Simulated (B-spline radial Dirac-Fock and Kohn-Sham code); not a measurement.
Ac⁺: photoemission with 37.2 eV photons

System: actinium as Ac⁺, [Rn] 5f2 (not the ground configuration).

Calculated with an atomic code on a B-spline grid, using the independent-particle Dirac-Slater model, thresholds from Dirac-Fock. The asymmetry parameter β is from the dipole term alone. Kinetic energies are from the vacuum level. Open shells are spread statistically over j, without multiplet splitting.

```csv
subshell,electrons,binding (eV),kinetic (eV),σ (kb),β
5f5/2,0.86,3.49,33.71,1600,0.54
5f7/2,1.14,3.36,33.84,1720,0.53
6p1/2,2,30.68,6.52,?,?
6p3/2,4,24.24,12.96,3100,1.97
```

Problem. What are σ and β for 6p1/2?

Solution. σ = 4200 kb, the largest of all subshells and 40 % of the total, and β = 1.89.

At such low photon energies correlation between channels can change these cross sections by tens of per cent.
